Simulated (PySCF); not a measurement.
Substituent effects on chemical shifts

Parent skeleton `[CH3:1][O:2][SiH2:3][O:4][SiH3:5]`; one hydrogen on atom 1 is replaced by X. Hydrogens on one atom are averaged.

- shielding tensors at PBE0/pcSseg-1 (GIAO)
- GFN2-xTB structure
- program: PySCF 2.14
- non-relativistic, fast rotation and ring inversion assumed for equivalent nuclei, single conformer, isolated molecule

Shifts are taken against calculated references (same method and geometry level): ¹³C, ²⁹Si, ¹H against TMS; ¹⁷O vs H2O.

(1) Order these by the shift of O4, most shielded first.
A. X = SO3H
B. X = OCH3
C. X = CONMe2
D. X = isopropenyl
E. X = CH2Cl
F. X = tBu

(2) Order these by the shift of H(Si3), most shielded first.
A. X = isopropenyl
B. X = 2-thienyl
C. X = OCH3
D. X = CONMe2

(3) Order these by the shift of H(C1), most shielded first.
A. X = C2H5
B. X = OCH3
C. X = CONMe2
D. X = CH2Cl
E. X = tBu
F. X = isopropenyl

Answers

(1) B (24.6 ppm), F (26.3 ppm), E (32.3 ppm), D (36.0 ppm), A (44.1 ppm), C (46.5 ppm).

(2) B (4.54 ppm), A (4.85 ppm), C (4.98 ppm), D (5.20 ppm).

(3) E (3.53 ppm), A (3.91 ppm), D (4.20 ppm), F (4.47 ppm), C (4.79 ppm), B (5.18 ppm).

Experimental scales use liquid or dissolved standards, which lie at an offset from isolated H2O (liquid H2O: subtract about 36 ppm).

Time and hardware: 8 timed runs behind this (PBE0/pcSseg-1 NMR shielding; inputs of 16 to 25 atoms) needed 51 s to 2.3 min of wall time each (median 74 s), on one thread of Arm Neoverse N1 or Arm Neoverse V1. The hosts were shared, so the times are rough.
